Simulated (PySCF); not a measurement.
The PySCF input:
```python
from pyscf import gto, scf, dft, solvent

mol = gto.Mole()
mol.atom = '''
    Si    1.989652    0.486910   -0.284262
    Si    0.026378   -0.829056   -0.198338
    Si   -1.953330    0.310562    0.471202
    H     3.426378    0.234465   -0.095968
    H     2.006874    1.918073   -0.611303
    H     0.075318   -1.358542   -1.575963
    H     0.507266   -1.933027    0.656961
    H    -3.044697   -0.656169    0.461430
    H    -2.160630    1.397302   -0.484503
    H    -1.688316    0.840077    1.808915
'''
mol.basis = '6-31+g*'
mol.charge = 1
mol.spin = 0
mol.verbose = 4
mol.build()

mf = dft.RKS(mol)
mf.xc = 'pbe0'
mf.kernel()
```

Task: What does this run give for the HOMO energy, HOMO-LUMO gap, Mulliken (on the basis functions themselves) charges in atom order?

Result: 
The HOMO energy is -13.36 eV and the HOMO-LUMO gap is 4.33 eV. The Mulliken (on the basis functions themselves) charges in atom order comes out as Si1 0.50, Si2 0.07, Si3 0.27, H4 0.05, H5 0.03, H6 0.04, H7 0.03, H8 0.02, H9 0.00, H10 -0.01.

Task: Roughly what does it cost on one core?

Result: around 12 core-seconds (rough).
